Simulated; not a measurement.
Results of a calculation; reference values are marked as such.
Problem. The mean radii <r> (bohr) of the occupied orbitals of an atom or ion are listed with their occupations. Level of theory: scalar-relativistic Kohn-Sham, PBE, spin-unpolarised, spherical densities, point nucleus (a radial shooting solver on a logarithmic mesh with Libxc functionals).

orbital  occ.      <r>
1s          2  0.01479
2s          2  0.06218
2p          6  0.05719
3s          2   0.1604
3p          6   0.1635
3d         10   0.1484
4s          2   0.3501
4p          6   0.3751
4d         10   0.3914
4f         14   0.3972
5s          2   0.7497
5p          6   0.8475
5d         10    1.034
6s          2    1.762
6p          6    2.259
7s          1    5.514

Name the element and its charge.

Solution. Z = 87, francium, charge 0: Fr in [Rn] 7s1. The 1s radius gives Z: for a bare nucleus <r> = (2 gamma + 1)/(2Z) with gamma = sqrt(1 - (Z/c)^2), 0.01463 bohr for Z = 87, and screening makes it slightly larger (0.01479 here). The occupations add up to 87, and the charge is Z minus that.

Run time: the calculation behind this took 0.22 s of wall time on one thread (processor not recorded).
